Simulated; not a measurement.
Results of a calculation; reference values are marked as such.
Ra62+, configuration [Ar] 3d8. Code: a radial shooting solver on a logarithmic mesh with Libxc functionals. Model: Dirac Kohn-Sham, BLYP, spin-unpolarised, spherical densities, finite nucleus; open shells fill j = l - 1/2 first; Fermi nuclear charge, rms radius 5.7211 fm.

Unscreened Slater integrals over Kohn-Sham orbitals (cm^-1). Large and small components are both included.

integral,value
"F0(3d5/2,3d5/2)",1404300
"F2(3d5/2,3d5/2)",725110
"F4(3d5/2,3d5/2)",468840
"F0(3d5/2,3d3/2)",1427600
"F2(3d5/2,3d3/2)",731960
"G2(3d5/2,3d3/2)",711510
"G4(3d5/2,3d3/2)",459730
"F0(3d5/2,3p3/2)",1300600
"F2(3d5/2,3p3/2)",620230
"G1(3d5/2,3p3/2)",648270
"G3(3d5/2,3p3/2)",436480
"F0(3d5/2,3p1/2)",1378100
"G3(3d5/2,3p1/2)",493780
"F0(3d3/2,3d3/2)",1452600
"F2(3d3/2,3d3/2)",740850
"F0(3d3/2,3p3/2)",1318900
"F2(3d3/2,3p3/2)",617030
"G1(3d3/2,3p3/2)",630220
"G3(3d3/2,3p3/2)",424100
"F0(3d3/2,3p1/2)",1400400
"G1(3d3/2,3p1/2)",763140
"F0(3p3/2,3p3/2)",1241400
"F2(3p3/2,3p3/2)",615530
"F0(3p3/2,3p1/2)",1303600
"G2(3p3/2,3p1/2)",611180
"F0(3p1/2,3p1/2)",1381100

Cost: the calculation behind this took 0.06 s of wall time on one thread (processor not recorded).
